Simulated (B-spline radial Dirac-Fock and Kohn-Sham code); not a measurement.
Binding energies of Bh⁸⁶⁺

System: bohrium as Bh⁸⁶⁺, [Ar] 3d3 (predicted ground configuration); nuclear rms radius 5.9733 fm (A = 270).

The run's input, task.json:

```json
{"items": [{
  "Z": 107,
  "q": 86,
  "cfg": [[1, 0, 2], [2, 0, 2], [2, 1, 6], [3, 0, 2], [3, 1, 6], [3, 2, 3]],
  "A": 270,
  "rrms": 5.9733,
  "do": ["binding"]
}]}
```

Launch: `python xray_run.py task.json out`

These are calculated numbers from a radial atomic solver; the model is Dirac-Fock (average of configuration) total-energy differences with a finite nucleus, the Breit interaction including its frequency dependence, and self-energy and vacuum-polarisation corrections. Correlation and solid-state effects are left out. Energies are counted from the vacuum level.

All terms are in eV, carry their sign (relaxation lowers the binding energy) and add up to the binding energy; ⟨r⟩ is the mean radius of the orbital in the initial state.

| subshell | −ε (Koopmans) | relaxation | Breit | QED | binding energy | ⟨r⟩ (bohr) |
| --- | --- | --- | --- | --- | --- | --- |
| K (1s) | 178151.1 | -55.11 | -826.13 | -446.00 | 176823.9 | 0.011 |
| L1 (2s) | 41731.6 | -14.44 | -111.87 | -83.51 | 41521.8 | 0.044 |
| L2 (2p1/2) | 40764.2 | -19.59 | -183.73 | -14.84 | 40546.0 | 0.034 |
| L3 (2p3/2) | 32264.8 | -12.76 | -81.09 | -12.93 | 32158.0 | 0.047 |
| M1 (3s) | 15993.2 | -2.03 | -27.46 | -21.06 | 15942.7 | 0.111 |
| M2 (3p1/2) | 15585.1 | -2.71 | -44.43 | -4.66 | 15533.3 | 0.103 |
| M3 (3p3/2) | 13336.9 | -1.67 | -19.46 | -4.48 | 13311.3 | 0.122 |
| M4,5 (3d) | 12606.9 | -2.21 | -13.00 | 0.11 | ? | 0.109 |

Q: Which binding energy belongs in the row of M4,5 (3d)?

A: 12591.8 eV, the sum of the terms in that row (to rounding).

For the deepest level, K (1s), the Breit terms make up -0.467 % of the binding energy, QED -0.252 % and orbital relaxation -0.031 %.

Spin-orbit splittings: 2p 8388.0 eV, 3p 2222.0 eV.

Going to the tabulated ground configuration of the next ion removes an electron from M4,5 (3d), computed at 12591.8 eV. NIST lists 12830 ± 240 eV as the ionisation energy of this species (theoretical), +238.23 eV from the computed value, within the stated uncertainty.
